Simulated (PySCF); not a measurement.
C2H10GaNSi.
Bonds: C1–N2, N2–Ga3, Ga3–C4, C4–Si5. Hydrogens: H6, H7, H8 on C1; H9 on N2; H10 on Ga3; H11, H12 on C4; H13, H14, H15 on Si5.

The closed-shell SCF was solved with PySCF and density fitting under several settings on one GFN2-xTB geometry (grid level 2 and gas phase unless stated).

```json
{"settings": "PBE0/pcSseg-1", "basis functions": "166", "SCF cycles": "12", "E (Eh)": "-2350.5592", "HOMO (eV)": "-6.62", "LUMO (eV)": "-0.50", "dipole (D)": "1.60"}
{"settings": "PBE0/def2-SVPD", "basis functions": "202", "SCF cycles": "11", "E (Eh)": "-2350.3638", "HOMO (eV)": "-6.67", "LUMO (eV)": "-0.61", "dipole (D)": "1.43"}
```

Task: Estimate the rows for these settings: (1) PBE0/def2-TZVP, level shift 0.3 Eh; (2) PBE0/def2-TZVP, IEF-PCM tetrahydrofuran, start guess sap.

Result: 
```json
{"settings": "PBE0/def2-TZVP, level shift 0.3 Eh", "basis functions": "238", "SCF cycles": "15", "E (Eh)": "-2350.8485", "HOMO (eV)": "-6.62", "LUMO (eV)": "-0.56", "dipole (D)": "1.52"}
{"settings": "PBE0/def2-TZVP, IEF-PCM tetrahydrofuran, start guess sap", "basis functions": "238", "SCF cycles": "13", "E (Eh)": "-2350.8521", "HOMO (eV)": "-6.50", "LUMO (eV)": "-0.37", "dipole (D)": "1.91"}
```

Task: Over all rows, what range does the HOMO–LUMO gap span?

Result: From 6.06 eV to 6.13 eV.

Task: And the dipole moment?

Result: From 1.43 D (PBE0/def2-SVPD) to 1.91 D (PBE0/def2-TZVP, IEF-PCM tetrahydrofuran, start guess sap); the largest is 1.34 times the smallest, and the median is 1.56 D.

Task: Compare two rows with the functional PBE0: PBE0/pcSseg-1 and PBE0/def2-SVPD. Which energy is lower, and by how much?

Result: PBE0/pcSseg-1 (166 functions) lies 0.1954 Eh or 123 kcal/mol below PBE0/def2-SVPD (202 functions). The smaller set gives the lower energy; the two sets aren't nested, so the variational bound doesn't order them by size.

Cycle counts include a coarse-grid stage where the run had one. The species at its GFN2-xTB geometry (one conformer only).

The values belong to the conformer `[CH3:1][NH:2][GaH:3][CH2:4][SiH3:5]`: C1–N2–Ga3–C4 177°, N2–Ga3–C4–Si5 145°.

Wall-clock times with 15 atoms in the input: PBE0/pcSseg-1 NMR shielding, 21 s; TDDFT PBE0/def2-SVPD, 76 s; PBE0/def2-TZVP NMR shielding, 2.1 min; PBE0/def2-TZVP indirect spin-spin coupling, 2.6 min. They ran on one thread of Arm Neoverse V2 (where recorded). The times give a sense of scale, and aren't a controlled comparison. Some hosts were shared with other jobs.
